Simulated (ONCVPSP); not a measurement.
# S (Z = 16): ONCV pseudisation with PBEsol, scalar-relativistic reference atom.

ONCVPSP 4.0.1 input, shortened (lines: element, Z, core and valence counts, functional; n l f; lmax; l rc ep ncon nbas qcut; lloc lpopt rc5 dvloc0; l nproj debl; icmod fcfact rcfact), PBEsol, scalar-relativistic:

```
  S 16.00    3    2  -116133      upf
    1    0    2.00
    2    0    2.00
    2    1    6.00
    3    0    2.00
    3    1    4.00
    2
    0    1.10    0.00    4    7    4.90
    1    1.35    0.00    5   10    6.50
    2    1.25    0.03    4    9    8.10
    4    5    0.95    3.00
    0    2    1.00
    1    1    2.00
    2    2    0.30
    4    0.50    0.00
```

All-electron outer shells of the reference configuration (PBEsol, scalar-relativistic, ld1.x):

```tsv
shell	level (eV)	outermost node (bohr)	outermost maximum (bohr)
2s	-211.24	0.13	0.39
2p	-156.32	–	0.33
3s	-17.19	0.60	1.40
3p	-6.98	0.58	1.61
```

Does this generation succeed?

No. ONCVPSP 4.0.1 stopped with "optimize: ERROR ps0norm > uunorm, code will stop": the continuity conditions at rc already need more norm inside rc than the all-electron wave has, so norm conservation cannot be met. It happened in the s channel.

Timing: the ONCVPSP run behind this lasted 0.34 s of wall time on one thread (processor not recorded).
